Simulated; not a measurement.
Harmonic frequencies (cm⁻¹) at PBE0-D4/def2-TZVP from the program: 65, 111, 157, 176, 189, 308, 518, 550, 581, 611, 642, 766, 777, 828, 1231, 1449, 1452, 1563, 1953, 3072, 3169, 3174, 3588, 3692.

Each molecule was computed in one conformer, which needn't be the lowest.

Problem. Which molecule is it?
A. `[CH3][SnH]([NH2])[F]`
B. `C#[C][SnH]([CH3])[Cl]`
C. `C=[CH][SnH3]`
D. `[F][SnH]([F])[O][SiH3]`

Solution. A.

Wall-clock times of runs on species here: PBE0-D4/def2-TZVP vibrational analysis (4 runs), 69 s to 2.5 min each. They ran on 2 to 4 threads of Arm Neoverse V1 (where recorded). Some shared hosts; development build.
